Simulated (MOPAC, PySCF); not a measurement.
[Zr(F)3(OCH3)], neutral singlet in the gas phase. 

Cartesian coordinates (Å):
```xyz
9

Zr    -0.0980     0.1186     0.0227
F      0.2270     1.8282     0.8368
F      1.5101    -0.5342    -0.8010
F     -1.4889     0.2669    -1.2952
O     -0.6419    -1.1126     1.3774
C     -1.0387    -2.0169     2.3788
H     -1.2426    -1.4753     3.3208
H     -0.2389    -2.7585     2.5592
H     -1.9560    -2.5500     2.0679
```
Charge 0, spin multiplicity 1.

All levels are single points at this geometry (TPSS-D3(BJ)/def2-SVP); Pople sets use spherical d functions. Orbital energies aren't observables, and empty levels follow the basis.

BP86/6-31G* (LANL2DZ on Zr) in PySCF gives HOMO (eV) = -7.46.

Problem. Estimate the HOMO (eV) from each of these levels: B3LYP-D3(BJ)/def2-TZVP in PySCF; PBE-D3(BJ)/def2-TZVP in PySCF; TPSSh-D3(BJ)/def2-TZVP in PySCF; B3LYP/6-311+G** (LANL2DZ on Zr) in PySCF; B3LYP/6-31G* (LANL2DZ on Zr) in PySCF; B3LYP/LANL2DZ in PySCF; M06-2X/6-31G* (LANL2DZ on Zr) in PySCF; PBE/6-31G* (LANL2DZ on Zr) in PySCF; SVWN5/6-31G* (LANL2DZ on Zr) in PySCF; HF/6-31G* (LANL2DZ on Zr) in PySCF; PM6 in MOPAC; PM7 in MOPAC.

Solution. 
```
level                                     HOMO (eV)
----------------------------------------  ---------
B3LYP-D3(BJ)/def2-TZVP in PySCF               -8.92
PBE-D3(BJ)/def2-TZVP in PySCF                 -7.57
TPSSh-D3(BJ)/def2-TZVP in PySCF               -8.30
B3LYP/6-311+G** (LANL2DZ on Zr) in PySCF      -9.14
B3LYP/6-31G* (LANL2DZ on Zr) in PySCF         -8.71
B3LYP/LANL2DZ in PySCF                        -9.02
M06-2X/6-31G* (LANL2DZ on Zr) in PySCF       -10.57
PBE/6-31G* (LANL2DZ on Zr) in PySCF           -7.34
SVWN5/6-31G* (LANL2DZ on Zr) in PySCF         -7.50
HF/6-31G* (LANL2DZ on Zr) in PySCF           -12.99
PM6 in MOPAC                                 -11.46
PM7 in MOPAC                                 -10.67
```
